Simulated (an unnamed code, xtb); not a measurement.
## C5H9ClO: which of two isomers lies lower

Structure X: `CC(=O)C[C@H](C)Cl`, a singlet. Structure Y: `CCCCC(=O)Cl`, a singlet. Both are isolated molecules in the gas phase, relaxed with B3LYP/def2-SVP, each in the lowest conformer that the search found.

Quicker runs give these differences E(Y) − E(X): GFN2-xTB −21.3 kJ/mol; HF/STO-3G −21.6 kJ/mol (at GFN2-xTB geometries); r2SCAN-D4/def2-SVP −23.1 kJ/mol (at GFN2-xTB geometries).

Estimate E(Y) − E(X) at the level CCSD(T)/def2-SVP + ΔMP2/def2-TZVPP.

Calculated at CCSD(T)/def2-SVP + ΔMP2/def2-TZVPP: E(Y) − E(X) = −11.6 kJ/mol, so structure Y lies lower.

How the difference moves with the method:

```json
{"level": "GFN2-xTB", "geometry": "GFN2-xTB", "E(Y) − E(X) (kJ/mol)": "−21.3", "departure from the last row (kJ/mol)": "−9.6", "job, with rough time for the two": "optimisation"}
{"level": "HF/STO-3G", "geometry": "GFN2-xTB", "E(Y) − E(X) (kJ/mol)": "−21.6", "departure from the last row (kJ/mol)": "−10.0", "job, with rough time for the two": "single point, 0.38 s"}
{"level": "r2SCAN-D4/def2-SVP", "geometry": "GFN2-xTB", "E(Y) − E(X) (kJ/mol)": "−23.1", "departure from the last row (kJ/mol)": "−11.5", "job, with rough time for the two": "single point, 4 s"}
{"level": "B3LYP/def2-SVP", "geometry": "B3LYP/def2-SVP", "E(Y) − E(X) (kJ/mol)": "−22.9", "departure from the last row (kJ/mol)": "−11.2", "job, with rough time for the two": "optimisation, 58 s"}
{"level": "HF/def2-SVP", "geometry": "B3LYP/def2-SVP", "E(Y) − E(X) (kJ/mol)": "−3.7", "departure from the last row (kJ/mol)": "+7.9", "job, with rough time for the two": "part of the CCSD(T) run"}
{"level": "MP2/def2-SVP", "geometry": "B3LYP/def2-SVP", "E(Y) − E(X) (kJ/mol)": "−21.5", "departure from the last row (kJ/mol)": "−9.9", "job, with rough time for the two": "part of the CCSD(T) run"}
{"level": "CCSD(T)/def2-SVP", "geometry": "B3LYP/def2-SVP", "E(Y) − E(X) (kJ/mol)": "−17.1", "departure from the last row (kJ/mol)": "−5.5", "job, with rough time for the two": "single point"}
{"level": "CCSD(T)/def2-SVP + ΔMP2/def2-TZVPP", "geometry": "B3LYP/def2-SVP", "E(Y) − E(X) (kJ/mol)": "−11.6", "departure from the last row (kJ/mol)": "", "job, with rough time for the two": "single point, 82 s"}
```

As drawn, both hold the same kinds of bond in the same numbers. Structure X has 2 methyl groups, Y 1.

None of the levels shown reverses the order. The largest departure from CCSD(T)/def2-SVP + ΔMP2/def2-TZVPP is that of r2SCAN-D4/def2-SVP, 11.5 kJ/mol. The last row adds to CCSD(T) the change of the MP2 difference between the two basis sets, here +5.5 kJ/mol.

With thermal terms from frequencies at re-optimised GFN2-xTB minima (ideal gas, soft modes damped towards free rotors, one conformer each, 298.15 K, 1 atm): the zero-point term adds +4.4 kJ/mol; ΔH is −8.1 and ΔG −6.5 kJ/mol.

The correlated steps freeze 11 core orbitals. Mirror images aren't counted in ΔG. Programs: unnamed code, xtb 6.7.1; the last row on 4 threads of Arm Neoverse V2 on a shared host.

Wall time of the runs with 16 atoms in the input: unnamed code (10 runs), 0.18 to 34 s each. They ran on 4 threads of Arm Neoverse V2. Each time covers all that its run computed. The machines were shared, so the times are rough. The unnamed code was a development build.
